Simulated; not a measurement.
Consider the isomerisation: `C[Se]C#N` → `N#CC[SeH]`.

Computed with an electronic-structure code on PBE0-D4/def2-TZVP structures; ΔE is electronic, products minus reactants. CBS: MP2 limit from def2 TZ/QZ plus the TZ coupled-cluster correction, frozen cores. DFT in def2-TZVPP. B3LYP here is the variant with VWN-RPA as its local correlation; programs differ in this. For Se outer-core shells are correlated without core-valence functions, which leaves a few kJ/mol of doubt a bond. Scalar relativity is left out up to krypton. One conformer a species, not always the lowest.

```
     level  ΔE (kcal/mol)
  B3LYP-D4            0.0
r2SCAN0-D4           -0.2
```

(1) What does CCSD(T)/CBS give? (An estimate is asked.)

(2) What do rigid-rotor, harmonic-oscillator terms from PBE0-D4/def2-TZVP frequencies (298.15 K, 1 bar) make of the CCSD(T)/CBS value? (Best estimate.)

Largest T1 diagnostic among the species: 0.012.

Results:

(1) The program gave: +0.1 kcal/mol. The listed levels differ from it by -0.1, -0.3 kcal/mol.

(2) The calculation gave: ΔZPE = -1.1 kcal/mol, ΔH = -1.1 kcal/mol, ΔS = -1 J/(mol·K), ΔG = -1.0 kcal/mol.

From PBE to PBE0 (25 % exact exchange), in def2-TZVPP and without D4, ΔE moves by −1.0 kcal/mol. At CCSD(T), def2-SVP lies −2.7 kcal/mol from the extrapolated value and def2-TZVPP +0.2 kcal/mol. In def2-TZVPP, CCSD(T) changes the Hartree–Fock value by +2.1 kcal/mol (the triples alone add +0.7 kcal/mol) and MP2 changes it by +2.7 kcal/mol.

CCSD(T)/CBS has its own doubt, a few kJ/mol and more with outer-core shells, so smaller differences from it don't rank the levels.

Wall times of runs on species here (7 atoms): PBE0-D4/def2-TZVPP single point (2 runs), 2.5 to 2.9 s each; B3LYP-D4/def2-TZVPP single point (2 runs), 3.4 to 3.5 s each; CCSD(T)/def2-SVP single point (2 runs), 3.9 to 4.3 s each; PBE0-D4/def2-TZVP relaxation (2 runs), 20 s each; CCSD(T)/def2-TZVPP single point (2 runs), 67 to 77 s each; PBE0-D4/def2-TZVP vibrational analysis (2 runs), 85 to 93 s each. They ran on 2 threads of Arm Neoverse V2. The hosts were shared, and the program was a development build.
